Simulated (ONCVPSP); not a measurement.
**What one change does to a pseudopotential (plutonium (Pu), ONCV)**

ONCVPSP 4.0.1 input, shortened (lines: element, Z, core and valence counts, functional; n l f; lmax; l rc ep ncon nbas qcut; lloc lpopt rc5 dvloc0; l nproj debl; icmod fcfact rcfact), LDA (Perdew-Zunger), scalar-relativistic:

```
  Pu 94.00   13    4        3      upf
    1    0    2.00
    2    0    2.00
    2    1    6.00
    3    0    2.00
    3    1    6.00
    3    2   10.00
    4    0    2.00
    4    1    6.00
    4    2   10.00
    4    3   14.00
    5    0    2.00
    5    1    6.00
    5    2   10.00
    5    3    6.00
    6    0    2.00
    6    1    6.00
    7    0    2.00
    3
    0    2.70    0.00    3    8    4.00
    1    2.40    0.00    4    9    5.40
    2    3.00    0.29    4    9    3.00
    3    1.25    0.00    4    7    7.90
    4    3    0.80   -1.00
    0    2    1.10
    1    2    2.90
    2    1    0.40
    3    3    2.30
    3    5.00    1.75
```

In the d channel the program set the typed energies aside and used 0.050 Ha.

Change: local potential polynomial inside 0.80 bohr (lpopt 3, dvloc0 5 Ha).

Cutoffs: the cutoffs (Ha) at which the residual kinetic energy of the hardest occupied pseudo-wave falls to 1 and 0.1 mHa per electron; they do not see the model core or the augmentation charge, which bear on the density cutoff. Errors are all-electron minus pseudo energies relative to the spin-unpolarised reference configuration.

**Question.** How do hardness, ghosts and transferability respond?

**Answer.** The potential gets neither clearly harder nor softer (124 Ha and 143 Ha → 124 Ha and 143 Ha); both files keep a bound ghost (d, p, s); the lowest positive-energy flag moves from s at 34.2 eV to none; the errors of the 3 common tests hardly move; the range in which the d phases agree narrows (upper end 3.7 → 1.4).

```csv
quantity,base,changed
"cutoff, loose",124 Ha,124 Ha
"cutoff, tight",143 Ha,143 Ha
bound ghosts,"s, p, d","s, p, d"
GHOST(+) flags under 300 eV,s at 34.2 eV,none
tests with a reliable result,3 of 4,3 of 4
"error for 5f6 6s2 6p6 7s1, meV [ΔE 6.58 eV]",-5.0,-5.0
"error for 5f6 6s2 6p6 7s0, meV [ΔE 18.56 eV]",-20,-20
"error for 5f6 6s2 6p6 6d1 7s1, meV [ΔE 2.59 eV]",-13,-14
s: phases at 2.75 bohr within 0.05 rad from the reference energy up to (Ha; the scan ends near 5),1.1,1.6
p: phases at 2.44 bohr within 0.05 rad from the reference energy up to (Ha; the scan ends near 5),to the end of the scan,to the end of the scan
d: phases at 3.04 bohr within 0.05 rad from the reference energy up to (Ha; the scan ends near 5),3.7,1.4
f: phases at 1.27 bohr within 0.05 rad from the reference energy up to (Ha; the scan ends near 5),to the end of the scan,to the end of the scan
"rms error of d²Exc/dni dnj with the model core, mHa",2.91,2.91
```

 A true bound ghost makes a file unfit for plane-wave use even where its test errors are small: the radial tests pick states by their node count and pass the ghost by.

The phases are scanned on a grid, which can step over a narrow ghost, so a range of agreement may be shorter than given.

Cost: two timed runs behind this took 4.8 s of wall time each, on one thread (processor not recorded).
